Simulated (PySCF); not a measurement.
Species: `CCC/C=N/[SiH2]P`. The columns A, B, C and D hold Mulliken, IAO, Hirshfeld and ESP-fitted charges (e) of one PBE0/pcSseg-1 density (PySCF), in a shuffled order. Coordinates in Å (GFN2-xTB); the density's dipole moment is (-1.21, 0.89, -0.09) D.

```tsv
atom	x	y	z	A	B	C	D
C1	-1.611	-1.342	0.317	-0.195	-0.119	-0.281	-0.417
C2	-2.271	0.019	0.137	+0.140	-0.060	-0.298	-0.244
C3	-1.378	1.156	0.655	-0.290	-0.073	-0.178	-0.282
C4	-0.154	1.256	-0.189	+0.445	+0.079	+0.097	+0.086
N5	0.978	0.946	0.249	-0.615	-0.238	-0.541	-0.554
Si6	2.539	0.692	-0.394	+0.579	+0.309	+0.567	+0.728
P7	2.585	-1.545	-0.622	-0.392	-0.027	-0.258	-0.118
H8	-2.253	-2.130	-0.071	+0.039	+0.042	+0.118	+0.143
H9	-1.425	-1.538	1.371	+0.070	+0.041	+0.112	+0.139
H10	-0.658	-1.383	-0.207	+0.057	+0.028	+0.142	+0.138
H11	-2.489	0.186	-0.921	-0.015	+0.036	+0.116	+0.129
H12	-3.218	0.040	0.680	+0.004	+0.042	+0.126	+0.139
H13	-1.929	2.098	0.604	+0.066	+0.046	+0.131	+0.145
H14	-1.091	0.961	1.689	+0.100	+0.043	+0.129	+0.151
H15	-0.329	1.584	-1.222	+0.004	+0.040	+0.081	+0.101
H16	2.908	1.241	-1.707	-0.108	-0.088	-0.100	-0.153
H17	3.414	1.214	0.654	-0.127	-0.082	-0.083	-0.129
H18	2.411	-1.812	0.722	+0.117	-0.007	+0.065	+0.003
H19	3.960	-1.632	-0.522	+0.120	-0.011	+0.057	-0.005
```

Task: Which column most likely holds the ESP-fitted charges?

Result: A. Σ q r misses the density's dipole by 0.06 D (A), 0.59 D (C), 0.73 D (B), 1.07 D (D). Charges fitted to the outside potential are the only set here that is tied to the molecule's multipoles.

Task: And the Hirshfeld charges?

Result: B. The mean sizes are 0.074 e (B), 0.183 e (C), 0.183 e (A), 0.200 e (D), and Hirshfeld charges are commonly the smallest of these schemes.

As computed, A = ESP-fitted, B = Hirshfeld, C = Mulliken, D = IAO. Hydrogens on carbon: ESP-fitted -0.01 to +0.10, Hirshfeld +0.03 to +0.05, Mulliken +0.08 to +0.14, IAO +0.10 to +0.15 e.

The Hirshfeld scheme weights the molecular density at each point by an atom's share of the summed free-atom densities. The IAO scheme counts the electrons in orthogonalised intrinsic atomic orbitals, a minimal basis polarised so that it spans the occupied orbitals exactly.

The structure is a single GFN2-xTB conformer in the gas phase; no vibrational or solvent corrections.

The run behind these numbers computed NMR shieldings as well. Hardware: one thread, Arm Neoverse V1 (aarch64), no GPU, on a shared host. Cost: 39 s wall (grids of density and orbitals included), 0.86 GiB resident at most.

Shape of the structure used: `[CH3:1][CH2:2][CH2:3]/[CH:4]=[N:5]/[SiH2:6][PH2:7]`: C1–C2–C3–C4 66°, C2–C3–C4–N5 -111°, C4–N5–Si6–P7 -97°, H–P7–Si6–N5 -61°, H–P7–Si6–N5 -154°.
